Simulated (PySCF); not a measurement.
An unknown shows these calculated signals:

¹H NMR (500 MHz, computed): δ 8.51 (m, 1H), 8.36 (m, 1H), 7.45 (m, 1H), 7.39 (m, 1H), 4.29 (br s, 1H).

¹³C{¹H} NMR (computed): δ 159.3 (C), 147.5 (CH), 140.5 (CH), 129.1 (CH), 126.7 (CH).

All values are calculated (PySCF): B3LYP/pcJ-1 coupling constants (spin–dipole term only in couplings to heteroatoms), shieldings: GIAO PBE0/pcSseg-1, GFN2-xTB structure. Non-relativistic Hamiltonian, in vacuum, a single conformation.

Referencing at the same level of theory: ¹H (σref 31.72) and ¹³C (σref 186.93) against TMS.

Problem. Which of these does the molecule contain: an N-methyl group, an OH group, a heteroaromatic ring, a methoxy group, a CF3 group?

Solution. 
- An N-methyl group: no.
- An OH group: yes (δH 4.29 (br s)).
- A heteroaromatic ring: yes.
- A methoxy group: no.
- A CF3 group: no.

The data belong to `Oc1cccnc1`, C5H5NO; they needn't prove each group on their own.

Carbon signals by region: 5 in the sp2 and nitrile region (100–160 ppm).

OH and NH positions are those of a molecule without intermolecular hydrogen bonds; in solution they move with solvent, concentration and temperature, and exchange usually removes their couplings. Multiplet labels drop couplings under 1 Hz and merge nearly equal ones. Unscaled 3J(H,H) at this level run about 10 % above measured values. Shifts are as computed. Against solution values, carbons near 30 ppm lie about +3 ppm off and those near 130 ppm about +5 ppm. Of 1211 compounds with measured shifts, 218 miss one by over three times the rms of a fit or turn the order of signals round; such compounds aren't used in these exercises.

Wall-clock times with 12 atoms in the input: PBE0/pcSseg-1 NMR shielding, 16 s; B3LYP/pcJ-1 indirect spin-spin coupling, 37 s. They ran on one thread (processor not recorded). This isn't a like-for-like benchmark.
